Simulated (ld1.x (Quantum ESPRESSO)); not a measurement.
# thorium: TM pseudisation with PW91, fully relativistic reference atom.

ld1.x (Quantum ESPRESSO) 7.5 input, shortened:

```
&input
   title='Th', zed=90., rel=2, dft='PW91', iswitch=3,
   config='[Rn] 5f0 6d2 7s1 7p0', rel_dist='average'
 /
 &inputp
   pseudotype=2, tm=.true., lloc=0,
   nlcc=.true., new_core_ps=.true.
 /
4
6P  2  1   6.00   0.00  3.25  3.25  0.0
6D  3  2   2.00   0.00  3.95  3.95  0.0
5F  4  3   0.00   0.00  2.00  2.00  0.0
6S  1  0   2.00   0.00  1.95  1.95  0.0
 &test
   configts(1)='5f0 6s2 6p6 6d2 7s1 7p0'
 /
```

Open shells are filled in proportion to 2j + 1 (rel_dist='average').

Occupied shells without a wave of their own: 7s. They enter only through the test configuration that unscreens the potential, and ld1.x also counts them in the model core charge.

(1) Is a potential produced?

Results:

(1) No. ld1.x (Quantum ESPRESSO) 7.5 stopped with "run_pseudo: Errors in PS-KS equation": the pseudo-atom solver did not find the valence states with the expected number of nodes, which is the usual sign of a ghost state. Before that it printed "Warning: n=2, l=0 expected 1 nodes, found 0".

The run behind this lasted 1.3 s of wall time on one thread (processor not recorded).
